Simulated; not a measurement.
A set of 12 reactions (ligand exchange), with CCSD(T)/CBS values in kJ/mol:

| reaction | ΔE |
| --- | --- |
| `[Cu][Br]` + `CC(C)(C)O` → `CC(C)(C)[O][Cu]` + HBr | 158.6 |
| `CB(S)O[SiH3]` + NH₃ → `CB(N)O[SiH3]` + H₂S | -41.2 |
| `C[O][GeH]([Cl])[S]C` + NH₃ → `C[O][GeH]([NH2])[Cl]` + CH₃SH | 42.3 |
| `C#C[SiH2]C#C` + H–F → `C#C[SiH2]F` + `C#C` | -95.1 |
| `[SiH3]B[SiH3]` + CH₃SH → `CSB[SiH3]` + SiH₄ | -133.4 |
| `C=N[SiH2]N` + HI → `N[SiH2]I` + `C=N` | -53.1 |
| `[SiH3]B(Cl)[SeH]` + CH₃OH → `COB([SiH3])Cl` + H₂Se | -62.7 |
| `[CH3][AlH][CH2]F` + CH₃OH → `C[O][AlH][CH2]F` + CH₄ | -146.8 |
| `COB(S)O[SiH3]` + `[OH][Mg][Cl]` → `[SiH3][O][Mg][Cl]` + `COB(O)S` | -34.9 |
| `C[Si](O)(S)Cl` + NH₃ → `C[Si](N)(S)Cl` + H₂O | 42.3 |
| `N#[C][GeH]([F])[Cl]` + CH₃OH → `C[O][GeH]([F])[C]#N` + HCl | 25.7 |
| `C=C[Si](O)(Cl)OC` + HCl → `CO[Si](O)(Cl)Cl` + `C=C` | -88.3 |

Program: an electronic-structure code. Geometries: PBE0-D4/def2-TZVP. ΔE: electronic, gas phase. CCSD(T)/CBS adds triple-zeta CCSD(T) − MP2 to the extrapolated MP2 energy (def2 sets, frozen cores). This one scheme is used for every species. Functionals use def2-TZVPP. B3LYP here is the variant with VWN-RPA as its local correlation; programs differ in this. def2 core potentials past Kr. For Br, Ge, I, Mg, Se outer-core shells are correlated without core-valence functions, which leaves a few kJ/mol of doubt a bond. Scalar relativity is left out up to krypton. One conformer a species, not always the lowest.

Task: Give the mean, mean absolute and largest difference (level minus CCSD(T)/CBS, kJ/mol) for: r2SCAN-D4, PBE0-D4, B3LYP-D4, ωB97X-V, ωB97M-V, r2SCAN, B3LYP, HF/def2-TZVPP, SCS-MP2/def2-TZVPP, CCSD/def2-TZVPP, CCSD(T)/def2-TZVPP, MP2/def2-QZVPP, SCS-MP2/def2-QZVPP, CCSD/CBS(def2). (An estimate is asked.)

Result: the program gave:
| level | mean | mean absolute | largest |
| --- | --- | --- | --- |
| r2SCAN-D4 | -1.6 | 4.1 | -16.8 |
| PBE0-D4 | 2.6 | 3.1 | 9.4 |
| B3LYP-D4 | -1.1 | 4.6 | -11.7 |
| ωB97X-V | -0.5 | 3.4 | -9.0 |
| ωB97M-V | -0.6 | 3.4 | -9.6 |
| r2SCAN | -1.8 | 4.0 | -15.2 |
| B3LYP | -2.1 | 5.5 | -11.6 |
| HF/def2-TZVPP | -0.6 | 15.3 | 54.2 |
| SCS-MP2/def2-TZVPP | -1.9 | 3.4 | -6.8 |
| CCSD/def2-TZVPP | -0.7 | 4.1 | -7.7 |
| CCSD(T)/def2-TZVPP | -0.9 | 3.1 | 7.2 |
| MP2/def2-QZVPP | -0.8 | 3.0 | -10.8 |
| SCS-MP2/def2-QZVPP | -1.6 | 2.3 | -5.7 |
| CCSD/CBS(def2) | 0.1 | 2.7 | 9.8 |

The largest T1 diagnostic in the set is 0.029, for `CC(C)(C)[O][Cu]` (customary mark 0.02).

CCSD(T)/CBS is a level of theory with its own doubt, and the functionals carry their triple-zeta basis error, so these figures describe this set and don't rank the functionals.

Wall times of runs on species here (2 to 15 atoms): PBE0-D4/def2-TZVPP single point (42 runs), 0.15 to 6 s each on 2 to 4 threads, plus one NVIDIA H100 GPU for 5 of the runs; B3LYP-D4/def2-TZVPP single point (42 runs), 0.25 to 10 s each on 2 to 4 threads, plus one NVIDIA H100 GPU for 5 of the runs; CCSD(T)/def2-TZVPP single point (40 runs), 0.25 s to 17 min each on 2 to 4 threads, plus one NVIDIA H100 GPU for 6 of the runs; PBE0-D4/def2-TZVP relaxation (42 runs), 0.6 s to 1.9 min each on 2 to 4 threads, plus one NVIDIA H100 GPU for 7 of the runs. They ran on various AMD EPYC, Arm Neoverse and Intel Xeon processors (where recorded). Some hosts and some GPUs were shared, so the times are rough. The program was a development build.
